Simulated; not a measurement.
A nudged elastic band was laid between two geometries of CH7NOSi + ClH (13 atoms, charge 0, multiplicity 1).

Method: RKS B3LYP-D4/def2-SVP.

- movable images: 7
- climbing image: yes
- spring: 5.0 eV/Å²
- optimiser: quadratic models (default)
- start path: through a guess of the saddle point
- force threshold: 0.05 eV/Å
- iteration limit: 60
- end points: relaxed

Initial state:

```xyz
13
Properties=species:S:1:pos:R:3
Si -0.727 0.058 1.147
N 0.270 -0.457 -0.206
C 0.251 0.256 -1.487
H -0.404 1.480 1.389
H -0.353 -0.862 2.257
O -2.371 0.032 0.873
H 1.890 -0.033 0.330
Cl 3.120 0.417 0.606
H 0.370 -1.465 -0.324
H 0.263 1.341 -1.297
H -0.640 0.031 -2.100
H 1.154 0.020 -2.073
H -2.822 -0.820 0.884
```

Final state:

```xyz
13
Properties=species:S:1:pos:R:3
Si -0.509 0.655 2.196
N 0.220 -1.037 -0.907
C 0.348 0.052 -1.881
H -1.164 1.861 2.757
H -0.261 -0.350 3.268
O -1.378 0.091 0.934
H 1.104 -1.174 -0.414
Cl 1.420 1.215 1.544
H -0.005 -1.921 -1.365
H 0.618 0.974 -1.346
H -0.622 0.221 -2.372
H 1.106 -0.130 -2.666
H -0.878 -0.458 0.253
```

Problem. Which bonds break or form, and what moves?

Solution. Bonds broken: Si1–N2, H7–Cl8. Bonds formed: Si1–Cl8, N2–H7. CH7NOSi + ClH becomes CH5N + ClH3OSi.

Problem. What energy profile does the band end with?

Solution. It converged. The highest image is number 2 of 0 to 8, 0.211 eV above the first end and 0.933 eV above the last; the last end lies 0.723 eV below the first. The profile has 2 maxima (images 2, 4) with wells between them (image 3): this band takes more than one step, which may be the mechanism or a detour left from its start path. A vibrational analysis at the climbing image gives one clearly imaginary mode, 95i cm⁻¹: a first-order saddle point. The orbitals stay closed-shell, which can raise the energy where a bond breaks towards radicals; this wasn't checked here.

| image | path coordinate (Å) | energy (eV) | Si1–N2 (Å) | H7–Cl8 (Å) | Si1–Cl8 (Å) |
| --- | --- | --- | --- | --- | --- |
| 0 | 0.00 | 0.000 | 1.76 | 1.34 | 3.90 |
| 1 | 0.90 | 0.027 | 1.77 | 1.35 | 3.60 |
| 2 | 1.81 | 0.211 | 1.86 | 1.75 | 3.02 |
| 3 | 2.91 | 0.050 | 1.95 | 2.28 | 2.40 |
| 4 | 4.02 | 0.127 | 2.00 | 2.34 | 2.34 |
| 5 | 5.12 | 0.092 | 2.18 | 2.49 | 2.23 |
| 6 | 6.23 | -0.263 | 2.77 | 2.73 | 2.12 |
| 7 | 7.33 | -0.633 | 3.28 | 2.92 | 2.11 |
| 8 | 8.44 | -0.723 | 3.61 | 3.11 | 2.11 |

Problem. What is the geometry of the highest image?

Solution. 
```xyz
13
Properties=species:S:1:pos:R:3:forces:R:3
Si -0.538 0.114 1.151 0.00 0.00 0.00
N 0.403 -0.505 -0.331 0.00 -0.01 0.01
C 0.315 0.344 -1.539 0.00 0.00 -0.01
H -0.434 1.577 1.139 0.00 0.00 0.00
H -0.101 -0.692 2.307 0.00 0.00 0.00
O -2.133 -0.241 0.794 0.00 0.00 0.00
H 1.431 -0.349 0.121 0.00 0.00 0.00
Cl 2.449 0.576 1.207 0.00 0.00 0.00
H 0.203 -1.488 -0.540 0.00 0.00 0.00
H 0.804 1.298 -1.296 0.00 0.00 0.00
H -0.731 0.516 -1.832 0.00 0.00 0.00
H 0.859 -0.124 -2.371 0.00 0.00 0.00
H -2.526 -1.027 1.189 0.00 0.00 0.00
```

Run time: 4.1 min on 2 threads of AMD EPYC 9R45 96-Core Processor (Zen 5) (shared host), peak memory 0.3 GiB.
